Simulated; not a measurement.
`C[SiH]([SiH3])[SbH2]` + H₂O → `C[SiH](O)[SiH3]` + stibine at 500 K and 1 bar (formal hydrolysis of the Si–Sb bond).

Gas-phase electronic energies from the program, PBE0-D4/def2-TZVP geometries. CBS: MP2 limit from def2 TZ/QZ plus the TZ coupled-cluster correction, frozen cores. This one scheme is used for every species. def2 core potentials past Kr. For Sb outer-core shells are correlated without core-valence functions, which leaves a few kJ/mol of doubt a bond. Each species was taken in one conformer, which may not be the lowest.

```csv
species,CCSD(T)/CBS energy (Eh),H − E (kJ/mol),S (J/(mol·K))
`C[SiH]([SiH3])[SbH2]`,-861.64112,281.9,492.4
H₂O,-76.37941,73.2,206.3
`C[SiH](O)[SiH3]`,-696.24702,274.2,435.0
`[SbH3]`,-241.78682,70.2,256.6
```

H − E and S are ideal-gas, rigid-rotor, harmonic terms from PBE0-D4/def2-TZVP, for one conformer and one mirror image of each species. 1 Eh = 2625.50 kJ/mol, R = 8.31446 J/(mol·K).

Question: By hand: ΔE, ΔH, ΔS and ΔG.

Answer: ΔE = (-696.24702) + (-241.78682) − (-861.64112) − (-76.37941) = -0.01331 Eh = -34.9 kJ/mol. Δ(H − E) = 274.2 + 70.2 − 281.9 − 73.2 = -10.7, so ΔH = -45.6 kJ/mol. ΔS = 435.0 + 256.6 − 492.4 − 206.3 = -7.1 J/(mol·K). ΔG = -45.6 − 500 × (-7.1)/1000 = -42.1 kJ/mol.

Question: By hand: the equilibrium constant, and the temperature at which ΔG would vanish if ΔH and ΔS stayed fixed.

Answer: log₁₀ K = −ΔG/(RT ln 10) = 4.4. ΔG = 0 at ΔH/ΔS = 6423 K, far beyond where these terms or the molecules hold.

The number of gas molecules stays the same, so ΔS is small and ΔH decides. A doubt of 5 kJ/mol in ΔE shifts log₁₀ K by 0.5 here. Other conformers and mirror images would add mixing entropy, several J/(mol·K) or more a flexible species. These are equilibria of isolated gas molecules and say nothing of rates. Largest T1 diagnostic: 0.014 (customary marks: 0.02 for closed shells, 0.045 for open ones).

Wall-clock times of runs on species here (3 to 13 atoms): PBE0-D4/def2-TZVP relaxation (4 runs), 0.8 to 65 s each; PBE0-D4/def2-TZVP vibrational analysis (4 runs), 0.8 s to 5.2 min each. They ran on 2 to 4 threads of Arm Neoverse N1 (where recorded). Some hosts were shared, so the times are rough. The program was a development build.
